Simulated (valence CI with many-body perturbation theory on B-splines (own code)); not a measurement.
Results of a calculation; reference values are marked as such.
**Sg LXXIII: what each term of the Hamiltonian does**

Method: relativistic CI+MBPT: six valence electrons over a frozen Dirac-Fock core [Ar] 3d10, a basis of 9 s, 9 p, 8 d, 6 f, 3 g, 1 h functions for each j, with the one-electron correlation potential Σ1, the two-electron term Σ2, the three-electron term Σ3, Breit, model QED; selected CI, second order for the rest, scaled by the run's own slope (own B-spline code, finite nucleus).

No measured spectrum was set against this ion. As an estimate, large intervals hold to a few tenths of a per cent, small ones and those within an open d or f shell to about a per cent. Among the levels kept, up to 700 cm⁻¹ of a level comes from second order outside the variational space, and about a tenth of that is noise between levels of different J, which matters for small intervals.

Each rung adds one term. CI alone is the Dirac-Coulomb CI over the frozen core; QED comes last and gives the full result, which names the levels. Energies are above (4s^2 4p1/2^2 4p3/2^2) J=2 on the same rung, in eV.

Levels are named by their leading jj configuration (3d3/2^4 stands for four electrons in 3d with j = 3/2), which in mixed levels can hold well under half, so a name can repeat and another be missing.

```
                         Level  CI alone
    (4s^2 4p1/2^2 4p3/2^2) J=0     14.82
(4s^2 4p1/2^2 4p3/2 4d3/2) J=2    276.91
(4s^2 4p1/2^2 4p3/2 4d3/2) J=0    281.79
(4s^2 4p1/2^2 4p3/2 4d3/2) J=1    283.76
(4s^2 4p1/2^2 4p3/2 4d3/2) J=3    284.20
(4s^2 4p1/2^2 4p3/2 4d5/2) J=4    409.11
(4s^2 4p1/2^2 4p3/2 4d5/2) J=2    417.57
(4s^2 4p1/2^2 4p3/2 4d5/2) J=3    434.52
(4s^2 4p1/2^2 4p3/2 4d5/2) J=1    440.85
    (4s^2 4p1/2^2 4d3/2^2) J=2    559.42
    (4s^2 4p1/2^2 4d3/2^2) J=0    575.21
      (4s^2 4p1/2 4p3/2^3) J=1    682.22
      (4s^2 4p1/2 4p3/2^3) J=2    688.14
(4s^2 4p1/2^2 4d3/2 4d5/2) J=3    696.94
(4s^2 4p1/2^2 4d3/2 4d5/2) J=4    699.89
(4s^2 4p1/2^2 4d3/2 4d5/2) J=2    704.34
```

(1) What do these energies become with core correlation, Breit and QED?

(2) How does the ionisation energy move along the ladder, and which term matters most?

Answers

(1) (4s^2 4p1/2^2 4p3/2^2) J=0 14.85 (+0.026); (4s^2 4p1/2^2 4p3/2 4d3/2) J=2 274.36 (-2.552); (4s^2 4p1/2^2 4p3/2 4d3/2) J=0 279.50 (-2.292); (4s^2 4p1/2^2 4p3/2 4d3/2) J=1 281.09 (-2.668); (4s^2 4p1/2^2 4p3/2 4d3/2) J=3 281.39 (-2.810); (4s^2 4p1/2^2 4p3/2 4d5/2) J=4 404.87 (-4.239); (4s^2 4p1/2^2 4p3/2 4d5/2) J=2 413.09 (-4.488); (4s^2 4p1/2^2 4p3/2 4d5/2) J=3 429.28 (-5.240); (4s^2 4p1/2^2 4p3/2 4d5/2) J=1 436.09 (-4.762); (4s^2 4p1/2^2 4d3/2^2) J=2 554.23 (-5.186); (4s^2 4p1/2^2 4d3/2^2) J=0 570.15 (-5.055); (4s^2 4p1/2 4p3/2^3) J=1 676.69 (-5.527); (4s^2 4p1/2 4p3/2^3) J=2 682.36 (-5.780); (4s^2 4p1/2^2 4d3/2 4d5/2) J=3 689.95 (-6.986); (4s^2 4p1/2^2 4d3/2 4d5/2) J=4 693.02 (-6.865); (4s^2 4p1/2^2 4d3/2 4d5/2) J=2 697.20 (-7.149).

(2) CI alone 5597.6, + Σ1 5599.3, + Σ2 5600.2, + Σ3 5599.5, + Breit 5593.9, + QED 5592.7 eV. The largest step is Breit, -5.6 eV. NIST lists 5590 ± 70 eV (theoretical).

The calculation behind this took 17 min on one thread of Intel Xeon at 2.3 GHz. The host was shared, so the time is rough.
